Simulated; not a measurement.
Values are calculated unless marked as measured or tabulated.
Trend from Tl3+ to U3+: ionisation energy by Delta-SCF between NIST ground configurations, and size. Code: a radial shooting solver on a logarithmic mesh with Libxc functionals. Model: Dirac Kohn-Sham, PBE, spin-unpolarised, spherical densities, point nucleus; open shells fill j = l - 1/2 first.

species       configuration  configuration of the ion  IE (eV)  NIST (eV)       kind   -e(HOMO) (eV)  outermost  <r> outermost (bohr)
Tl3+         [Xe] 4f14 5d10             [Xe] 4f14 5d9   50.790      51.14       exp.  43.380 (5d5/2)      5d5/2                  1.36
Pb3+     [Xe] 4f14 5d10 6s1            [Xe] 4f14 5d10   42.693     42.333       exp.  37.469 (6s1/2)      6s1/2                  2.10
Bi3+                   [Hg]        [Xe] 4f14 5d10 6s1   45.392       45.4       exp.  39.973 (6s1/2)      6s1/2                  2.02
Po3+               [Hg] 6p1                      [Hg]   37.305         36     theory  32.348 (6p1/2)      6p1/2                  2.21
At3+               [Hg] 6p2                  [Hg] 6p1   39.898     39.650  semi-emp.  34.738 (6p1/2)      6p1/2                  2.12
Rn3+               [Hg] 6p3                  [Hg] 6p2   37.715         37     theory  32.829 (6p3/2)      6p3/2                  2.23
Fr3+               [Hg] 6p4                  [Hg] 6p3   40.100         39     theory  35.024 (6p3/2)      6p3/2                  2.14
Ra3+               [Hg] 6p5                  [Hg] 6p4   42.447         41     theory  37.187 (6p3/2)      6p3/2                  2.06
Ac3+                   [Rn]                  [Hg] 6p5   44.766         45  semi-emp.  39.327 (6p3/2)      6p3/2                  1.98
Th3+               [Rn] 5f1                      [Rn]   29.393      28.65       exp.  22.816 (5f5/2)      6p3/2                  1.93
Pa3+               [Rn] 5f2                  [Rn] 5f1   31.146       30.9  semi-emp.  24.389 (5f5/2)      6p3/2                  1.89
U3+                [Rn] 5f3                  [Rn] 5f2   32.772         37       exp.  25.835 (5f5/2)      6p3/2                  1.85

Reference values: NIST Atomic Spectra Database (exp. = measured, semi-emp. = semi-empirical, theory = theoretical value adopted there). Spin polarisation and multiplet splitting are left out, so open shells lie too high by an amount that depends on their filling.

Beside tabulated values, note that spin-unpolarised runs miss the spin-polarisation part of the exchange energy of open shells.

Timing: 24 timed runs behind this took 0.22 to 0.28 s of wall time each (median 0.25 s), on one thread (processor not recorded).
